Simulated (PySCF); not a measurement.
Isomers of C6H12O3, mass 132.079 u with the commonest isotopes. Level of theory: PBE0/pcSseg-1 in PySCF (dipole) on a GFN2-xTB geometry, gas phase. One conformer each, none proved a minimum here; rigid rotors.

Problem. Order these by dipole moment, largest first.
A. `[CH3:1][CH:2]([CH3:3])[CH:4]1[O:5][CH2:6][O:7][CH2:8][O:9]1` with C1–C2–C4–O5 58°, C2–C4–O5–C6 -176°, C4–O5–C6–O7 57°, O5–C6–O7–C8 -56°, C6–O7–C8–O9 56°
B. `[CH3:1][CH:2]([CH3:3])[O:4][C:5](=[O:6])[C@H:7]([CH3:8])[OH:9]` with C1–C2–O4–C5 155°, C2–O4–C5–O6 -1°, O4–C5–C7–C8 -71°, C5–C7–O9–H 21° (isopropyl lactate)
C. `[CH3:1][CH2:2][O:3][C:4](=[O:5])[CH2:6][CH2:7][O:8][CH3:9]` with C1–C2–O3–C4 -83°, C2–O3–C4–O5 1°, O3–C4–C6–C7 101°, C4–C6–C7–O8 -55°, C6–C7–O8–C9 -69° (ethyl 3-methoxypropanoate)
D. `[CH3:1][O:2][C:3](=[O:4])[O:5][CH2:6][CH:7]([CH3:8])[CH3:9]` with C1–O2–C3–O4 1°, O2–C3–O5–C6 178°, C3–O5–C6–C7 -80°, O5–C6–C7–C8 -61°
E. `[CH3:1][CH2:2][CH2:3][O:4][C:5](=[O:6])[C@H:7]([CH3:8])[OH:9]` with C1–C2–C3–O4 175°, C2–C3–O4–C5 82°, C3–O4–C5–O6 1°, O4–C5–C7–C8 -74°, C5–C7–O9–H 25°

Solution. B (3.27 D), E (2.96 D), C (2.65 D), A (1.74 D), D (0.34 D).

Problem. Order these by rotational constant A, largest first.
A. `[CH3:1][CH2:2][CH2:3][O:4][C:5](=[O:6])[C@H:7]([CH3:8])[OH:9]` with C1–C2–C3–O4 175°, C2–C3–O4–C5 82°, C3–O4–C5–O6 1°, O4–C5–C7–C8 -74°, C5–C7–O9–H 25° (propyl lactate)
B. `[CH3:1][O:2][C:3](=[O:4])[O:5][CH2:6][CH:7]([CH3:8])[CH3:9]` with C1–O2–C3–O4 1°, O2–C3–O5–C6 178°, C3–O5–C6–C7 -80°, O5–C6–C7–C8 -61°
C. `[CH3:1][CH2:2][O:3][C:4](=[O:5])[CH2:6][CH2:7][O:8][CH3:9]` with C1–C2–O3–C4 -83°, C2–O3–C4–O5 1°, O3–C4–C6–C7 101°, C4–C6–C7–O8 -55°, C6–C7–O8–C9 -69°
D. `[CH3:1][CH:2]([CH3:3])[CH:4]1[O:5][CH2:6][O:7][CH2:8][O:9]1` with C1–C2–C4–O5 58°, C2–C4–O5–C6 -176°, C4–O5–C6–O7 57°, O5–C6–O7–C8 -56°, C6–O7–C8–O9 56°
E. `[CH3:1][CH:2]([CH3:3])[O:4][C:5](=[O:6])[C@H:7]([CH3:8])[OH:9]` with C1–C2–O4–C5 155°, C2–O4–C5–O6 -1°, O4–C5–C7–C8 -71°, C5–C7–O9–H 21°

Solution. A (4060 MHz), B (3773 MHz), D (3211 MHz), E (3115 MHz), C (2916 MHz).

Problem. Order these by rotational constant B, largest first.
A. `[CH3:1][O:2][C:3](=[O:4])[O:5][CH2:6][CH:7]([CH3:8])[CH3:9]` with C1–O2–C3–O4 1°, O2–C3–O5–C6 178°, C3–O5–C6–C7 -80°, O5–C6–C7–C8 -61°
B. `[CH3:1][CH:2]([CH3:3])[O:4][C:5](=[O:6])[C@H:7]([CH3:8])[OH:9]` with C1–C2–O4–C5 155°, C2–O4–C5–O6 -1°, O4–C5–C7–C8 -71°, C5–C7–O9–H 21°
C. `[CH3:1][CH:2]([CH3:3])[CH:4]1[O:5][CH2:6][O:7][CH2:8][O:9]1` with C1–C2–C4–O5 58°, C2–C4–O5–C6 -176°, C4–O5–C6–O7 57°, O5–C6–O7–C8 -56°, C6–O7–C8–O9 56°
D. `[CH3:1][CH2:2][CH2:3][O:4][C:5](=[O:6])[C@H:7]([CH3:8])[OH:9]` with C1–C2–C3–O4 175°, C2–C3–O4–C5 82°, C3–O4–C5–O6 1°, O4–C5–C7–C8 -74°, C5–C7–O9–H 25° (propyl lactate)
E. `[CH3:1][CH2:2][O:3][C:4](=[O:5])[CH2:6][CH2:7][O:8][CH3:9]` with C1–C2–O3–C4 -83°, C2–O3–C4–O5 1°, O3–C4–C6–C7 101°, C4–C6–C7–O8 -55°, C6–C7–O8–C9 -69°

Solution. C (1162 MHz), E (942.5 MHz), B (887.9 MHz), A (798.2 MHz), D (743.3 MHz).

```json
{"SMILES": "CCOC(=O)CCOC", "point group": "C1", "Ia (u·Å²)": "173.34", "Ib (u·Å²)": "536.22", "Ic (u·Å²)": "629.17", "κ": "-0.87", "μa (D)": "0.32", "μb (D)": "1.63", "μc (D)": "2.06"}
{"SMILES": "CC(C)OC(=O)[C@H](C)O", "point group": "C1", "Ia (u·Å²)": "162.25", "Ib (u·Å²)": "569.20", "Ic (u·Å²)": "592.01", "κ": "-0.97", "μa (D)": "2.93", "μb (D)": "1.39", "μc (D)": "0.37"}
{"SMILES": "CC(C)C1OCOCO1", "point group": "C1", "Ia (u·Å²)": "157.39", "Ib (u·Å²)": "434.77", "Ic (u·Å²)": "486.36", "κ": "-0.89", "μa (D)": "0.07", "μb (D)": "0.52", "μc (D)": "1.66"}
{"SMILES": "CCCOC(=O)[C@H](C)O", "point group": "C1", "Ia (u·Å²)": "124.47", "Ib (u·Å²)": "679.91", "Ic (u·Å²)": "737.96", "κ": "-0.97", "μa (D)": "2.24", "μb (D)": "1.93", "μc (D)": "0.11"}
{"SMILES": "COC(=O)OCC(C)C", "point group": "C1", "Ia (u·Å²)": "133.95", "Ib (u·Å²)": "633.12", "Ic (u·Å²)": "672.41", "κ": "-0.97", "μa (D)": "0.05", "μb (D)": "0.27", "μc (D)": "0.20"}
```

Time and hardware: 5 timed runs behind this (PBE0/pcSseg-1 NMR shielding; inputs of 21 atoms) took 47 to 61 s of wall time each (median 52 s), on one thread of Arm Neoverse V1 (where recorded). Some hosts were shared, so the times are rough.
